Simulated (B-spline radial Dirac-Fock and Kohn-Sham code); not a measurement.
# X-ray scattering factor of Fr¹⁹⁺

System: Fr¹⁹⁺, configuration [Xe] 4f14.

Input file task.json (cfg lists n, l and occupation; rrms is the nuclear radius in fm):

```json
{"items": [{
  "Z": 87,
  "q": 19,
  "cfg": [[1, 0, 2], [2, 0, 2], [2, 1, 6], [3, 0, 2], [3, 1, 6], [3, 2, 10], [4, 0, 2], [4, 1, 6], [4, 2, 10], [4, 3, 14], [5, 0, 2], [5, 1, 6]],
  "A": 223,
  "rrms": 5.6951,
  "do": ["scatter"],
  "s": [0.0, 0.07, 0.09, 0.12, 0.14, 0.18, 0.22, 0.28, 0.35, 0.43, 0.54, 0.67, 0.84, 1.04, 1.3, 1.62, 2.02, 2.52, 3.14, 3.91, 4.87, 6.07, 7.56],
  "pz": [0, 0.1, 0.14, 0.2, 0.28, 0.4, 0.56, 0.79, 1.1, 1.6, 2.2, 3.1, 4.4, 6.2, 8.8, 12.0, 18.0, 25.0, 35.0, 49.0, 70.0],
  "hv_scatter": [1000, 5000, 10000, 20000, 100000, 200000, 500000, 1000000]
}]}
```

Launch: `python xray_run.py task.json out`

These are calculated numbers from a radial finite-basis atomic code; the model is configuration-average Dirac-Fock orbitals. f₀ is the Fourier transform of the spherical electron density, S the Waller-Hartree incoherent function, and s = sin θ/λ.

```csv
s (Å⁻¹),f₀,S
0,68.000,0.000
0.07,67.599,0.355
0.09,67.340,0.581
0.12,66.837,1.016
0.14,66.426,1.363
0.18,65.439,2.181
0.22,64.246,3.131
0.28,62.129,4.733
0.35,59.275,6.753
0.43,55.695,9.126
0.54,50.585,12.364
0.67,44.777,16.046
0.84,38.112,20.434
1.04,31.784,24.792
1.3,25.558,29.512
1.62,20.233,34.558
2.02,16.237,40.066
2.52,13.443,45.678
3.14,10.855,50.560
3.91,8.098,54.519
4.87,5.937,57.853
6.07,4.726,60.661
7.56,3.847,62.903
```

f₀ starts at the number of electrons, 68, and has fallen to half at s ≈ 0.97 Å⁻¹. The sum of ⟨r²⟩ over the electrons is 11.16 bohr².
